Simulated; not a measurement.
Frontier orbitals of CH4ClInOS, SMILES `C[O][In]([SH])[Cl]`.

```tsv
atom	x (Å)	y (Å)	z (Å)
C1	-0.436	-1.520	-0.633
O2	0.446	-0.432	-0.489
In3	0.032	1.137	0.618
S4	1.562	2.906	0.855
Cl5	-2.051	1.110	1.635
H6	-0.597	-1.718	-1.698
H7	0.001	-2.419	-0.181
H8	-1.418	-1.357	-0.170
H9	2.461	2.292	0.063
```

The species carries charge 0 and has multiplicity 1. Correlated methods include outer-core shells of In, which these sets cover unevenly. In: def2 effective core potential. All single points use the PBE0-D4/def2-TZVP geometry. It is one conformer, not always the lowest. Basis def2-TZVPP.

| functional | HOMO (eV) | LUMO (eV) |
| --- | --- | --- |
| PBE0 | -7.82 | -2.09 |

Task: Give HOMO and LUMO (eV) with LDA (SPW92), PBE, revPBE, BLYP, r2SCAN, B97M-V, B3LYP, r2SCANh, r2SCAN0, HSE06 (plane-wave form), BHLYP, CAM-B3LYP, LC-ωPBE, ωB97X-V, ωB97M-V, HF. (An estimate is asked.)

Result: The calculation gave: 
| functional | HOMO | LUMO |
| --- | --- | --- |
| LDA (SPW92) | -6.53 | -3.27 |
| PBE | -6.37 | -2.96 |
| revPBE | -6.31 | -2.83 |
| BLYP | -6.26 | -2.90 |
| r2SCAN | -6.68 | -2.76 |
| B97M-V | -6.76 | -2.80 |
| B3LYP | -7.58 | -2.39 |
| r2SCANh | -7.22 | -2.44 |
| r2SCAN0 | -8.04 | -1.97 |
| HSE06 (plane-wave form) | -7.42 | -2.45 |
| BHLYP | -9.08 | -1.20 |
| CAM-B3LYP | -9.21 | -1.13 |
| LC-ωPBE | -10.59 | 0.15 |
| ωB97X-V | -10.24 | -0.02 |
| ωB97M-V | -10.12 | -0.17 |
| HF | -10.87 | 1.28 |

B3LYP here is the variant with VWN-RPA as its local correlation; programs differ in this. LC-ωPBE has ω = 0.4 bohr⁻¹.

Wall-clock times of runs on this molecule (9 atoms): LC-wPBE/def2-TZVPP single point, 3.1 s; PBE0-D4/def2-TZVPP single point, 3.9 s; wB97X-V/def2-TZVPP single point, 9.5 s; wB97M-V/def2-TZVPP single point, 14 s; PBE0-D4/def2-TZVP relaxation, 1.9 min; PBE0-D4/def2-TZVP vibrational analysis, 2.9 min. They ran on 4 threads of Arm Neoverse V2. The hosts were shared, so the times are rough. The program was a development build.
